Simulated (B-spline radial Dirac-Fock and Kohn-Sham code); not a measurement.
## Magnetic form factor of the 5d shell of Db³⁰⁺

System: the Db³⁰⁺ ion in the configuration [Xe] 4f14 5d7 (predicted ground configuration).

The run's input, task.json:

```json
{"items": [{
  "Z": 105,
  "q": 30,
  "cfg": [[1, 0, 2], [2, 0, 2], [2, 1, 6], [3, 0, 2], [3, 1, 6], [3, 2, 10], [4, 0, 2], [4, 1, 6], [4, 2, 10], [4, 3, 14], [5, 0, 2], [5, 1, 6], [5, 2, 7]],
  "A": 268,
  "rrms": 5.9599,
  "do": ["scatter"],
  "s": [0.0, 0.06, 0.07, 0.08, 0.1, 0.12, 0.14, 0.17, 0.2, 0.24, 0.29, 0.34, 0.41, 0.49, 0.58, 0.7, 0.84, 1.0, 1.2, 1.43, 1.71, 2.05, 2.45],
  "pz": [0, 0.1, 0.2, 0.3, 0.4, 0.5, 0.6, 0.8, 1.0, 1.2, 1.4, 1.6, 1.8, 2.0, 2.5, 3.0, 4.0, 5.0, 7.0, 10.0, 15.0, 20.0, 30.0, 40.0, 60.0, 100.0],
  "hv_scatter": [1000, 17479.3, 20000, 30000, 50000, 200000, 500000, 1000000]
}]}
```

Run with: `python xray_run.py task.json out`

Method: configuration-average Dirac-Fock orbitals. Computed with a B-spline atomic structure program. ⟨j_K⟩ is the integral of the 5d radial density with the spherical Bessel function j_K(4πsr), s = sin θ/λ.

```
s (Å⁻¹)     ⟨j0⟩    ⟨j2⟩    ⟨j4⟩
      0   1.0000  0.0000  0.0000
   0.06   0.9892  0.0043  0.0000
   0.07   0.9854  0.0058  0.0000
   0.08   0.9809  0.0076  0.0000
    0.1   0.9703  0.0118  0.0000
   0.12   0.9575  0.0169  0.0001
   0.14   0.9426  0.0227  0.0002
   0.17   0.9163  0.0330  0.0004
    0.2   0.8857  0.0447  0.0007
   0.24   0.8390  0.0624  0.0015
   0.29   0.7725  0.0869  0.0030
   0.34   0.6990  0.1129  0.0054
   0.41   0.5892  0.1493  0.0106
   0.49   0.4612  0.1874  0.0195
   0.58   0.3245  0.2206  0.0334
    0.7   0.1704  0.2428  0.0572
   0.84   0.0466  0.2345  0.0879
      1  -0.0204  0.1891  0.1181
    1.2  -0.0233  0.1094  0.1354
   1.43   0.0177  0.0320  0.1217
```

Radial moments of the shell: ⟨r²⟩ = 0.4074, ⟨r⁴⟩ = 0.2307, ⟨r⁶⟩ = 0.1662 in powers of bohr.
